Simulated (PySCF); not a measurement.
# C₆ coefficients of unlike pairs at PBE

Calculated with PySCF 2.14 from the dipole response of each species, C₆(A,B) = (3/π) ∫ α_A(iu) α_B(iu) du, in atomic units, from isotropic polarisabilities. For ions this is the dispersion term alone; charge-induced terms of lower order in 1/R come first.

```
species           configuration                                      basis      relativity  α (bohr³)  C₆ (like pair)
     Os  [Xe] 4f14 5d6 6s2 (5D)  aug-cc-pVTZ-PP with ECP60MDF (6s6p5d3f2g)  core potential      55.44           625.7
    Ra⁺           [Rn] 7s1 (2S)                 aug-cc-pVDZ-X2C (9s8p6d1f)   spin-free X2C      114.2            1314
      B       [He] 2s2 2p1 (2P)                     dyall-av3z (15s9p3d2f)            none      23.65           116.3
   Ga²⁺      [Ar] 3d10 4s1 (2S)                  aug-cc-pVTZ-DK (7s6p4d2f)   spin-free X2C      9.577           27.38
```

Task: Estimate C₆ for Ga²⁺ with Os.

Result: The integral gives 129.6. The combination rule 2 C_A C_B / (C_A α_B/α_A + C_B α_A/α_B) gives 128.5 and the geometric mean 130.9.

No spin-orbit coupling is included.

The other pairs:

```
     pair     C₆
  Ra⁺, Os  868.3
   B, Ra⁺  374.8
Ga²⁺, Ra⁺  172.7
  Ga²⁺, B  55.46
    B, Os  268.7
```
